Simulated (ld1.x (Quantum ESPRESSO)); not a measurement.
# Pa: TM pseudisation with PBE, fully relativistic reference atom.

- Element: protactinium
- Generator: ld1.x (Quantum ESPRESSO) 7.5
- Type: norm-conserving Troullier–Martins (Kleinman–Bylander form)
- Functional: PBE
- Relativity: fully relativistic
- Frozen core: [Xe] 4f14 5d10
- Valence charge: 13
- Reference configuration: 5f2 6s2 6p6 6d1 7s2 7p0
- Partial waves: 6s (bound): rc 2.45 bohr; 6p (bound): rc 3.15 bohr; 6d (bound): rc 3.40 bohr; 5f (bound): rc 1.20 bohr
- Local potential: all-electron potential smoothed inside 1.00 bohr (lloc = -1)
- Core correction: Bessel-smoothed model core inside 0.90 bohr

Open shells are filled in proportion to 2j + 1 (rel_dist='average').

Occupied shells without a wave of their own: 7s. They enter only through the test configuration that unscreens the potential, and ld1.x also counts them in the model core charge.

Problem. Does this generation succeed?

Solution. No. ld1.x (Quantum ESPRESSO) 7.5 stopped with "run_pseudo: Errors in PS-KS equation": the pseudo-atom solver did not find the valence states with the expected number of nodes, which is the usual sign of a ghost state. Before that it printed "Warning: n=2, l=0 expected 1 nodes, found 3".

Timing: the calculation behind this lasted 2.4 s of wall time on one thread (processor not recorded).
